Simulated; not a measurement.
Reactions of CH4ClFHfOS (`C[S][Hf]([OH])([F])[Cl]`).

Isolated molecules relaxed with PBE0-D4/def2-TZVP; ΔE leaves out vibrations. CCSD(T)/CBS is the MP2 limit (def2-TZVPP, def2-QZVPP) plus CCSD(T) − MP2 in def2-TZVPP, frozen cores. This one scheme is used for every species. def2 core potentials past Kr. For Br, Ga, Ge, Hf, Mo outer-core shells are correlated without core-valence functions, which leaves a few kJ/mol of doubt a bond. Scalar relativity is left out up to krypton. Each species was taken in one conformer, which may not be the lowest.

Order these by ΔE at CCSD(T)/CBS, lowest first. (Estimate.)
A. `C[S][Hf]([OH])([F])[Cl]` + `[OH][Mo]([F])(=[S])([Cl])[Cl]` → `C[O][Mo]([F])(=[S])([Cl])[Cl]` + `[OH][Hf]([F])([SH])[Cl]`
B. `C[S][Hf]([OH])([F])[Cl]` + `C[O][Ga]([OH])[O]C` → `C[O][Ga]([O]C)[O]C` + `[OH][Hf]([F])([SH])[Cl]`
C. `C[S][Hf]([OH])([F])[Cl]` + HBr → `[OH][Hf]([F])([Cl])[Br]` + CH₃SH
D. `C[S][Hf]([OH])([F])[Cl]` + `[SH][Ge][SH]` → `[OH][Hf]([F])([SH])[Cl]` + `C[S][Ge][SH]`

C (-79.3 kJ/mol), D (-12.2 kJ/mol), A (-1.1 kJ/mol), B (+41.3 kJ/mol).

Largest T1 diagnostic: 0.024, for `C[O][Mo]([F])(=[S])([Cl])[Cl]`.

Wall-clock times of runs on species here: PBE0-D4/def2-TZVP vibrational analysis (7 runs), 3.5 s to 3.2 min each. They ran on 2 to 8 threads of various AMD EPYC, Arm Neoverse and Intel Xeon processors (where recorded), plus one NVIDIA H100 GPU for 2 of the runs. Some shared hosts and GPUs; development build.
